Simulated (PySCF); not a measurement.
## Calculated NMR data

PySCF 2.14 calculation with shieldings: GIAO PBE0/pcSseg-1 and geometry from GFN2-xTB; fast rotation and ring inversion assumed for equivalent nuclei, non-relativistic, no solvent, single conformer.

Referencing at the same level of theory: TMS for ¹H (31.72 ppm), ¹³C (186.93 ppm). Splittings of carbon signals by F and P are missing where no couplings were computed. Where no couplings were computed, multiplicities follow the n + 1 count of equivalent neighbours, and m marks all less simple cases (inequivalent or close neighbours, rings, F or P nearby). Shifts are as computed. Against solution values, carbons near 30 ppm lie about +3 ppm off and those near 130 ppm about +5 ppm; carbons on Cl a further +6 ppm. Of 1309 compounds with measured shifts, 239 miss one by over three times the rms of a fit or turn the order of signals round; such compounds aren't used in these exercises. Carbons bonded to Cl come out too deshielded.

**1.** SMILES C[C@@H]1[C@@H]2C[C@@]1(C)C[SiH2]2, C$_{7}$H$_{14}$Si. ¹H NMR (600 MHz, computed): δ 4.11 (m, 1H), 4.11 (m, 1H), 2.08 (m, 1H), 1.35 (m, 1H), 1.30 (m, 1H), 1.22 (m, 3H), 1.13 (s, 3H), 1.02 (m, 1H), 0.95 (m, 1H), 0.88 (m, 1H). ¹³C{¹H} NMR (computed): δ 45.7 (CH), 45.3 (C), 36.8 (CH2), 26.9 (CH), 23.3 (CH3), 22.9 (CH2), 14.8 (CH3).

**2.** `C=C(Cl)C#C[Si@@H](F)/C=C\C`, C$_{7}$H$_{8}$ClFSi. ¹H NMR (600 MHz, computed): δ 6.91 (m, 1H), 6.14 (m, 1H), 6.01 (m, 1H), 5.70 (m, 1H), 5.56 (m, 1H), 2.03 (d, 3H). ¹³C{¹H} NMR (computed): δ 160.7, 132.6, 132.0, 128.0, 108.8, 102.6, 25.7.

Time and hardware: of two timed runs behind this (PBE0/pcSseg-1 NMR shielding; inputs of 18 to 22 atoms), the shorter took 92 s of wall time and the longer 99 s, on one thread of Arm Neoverse N1. The hosts were shared with other jobs.
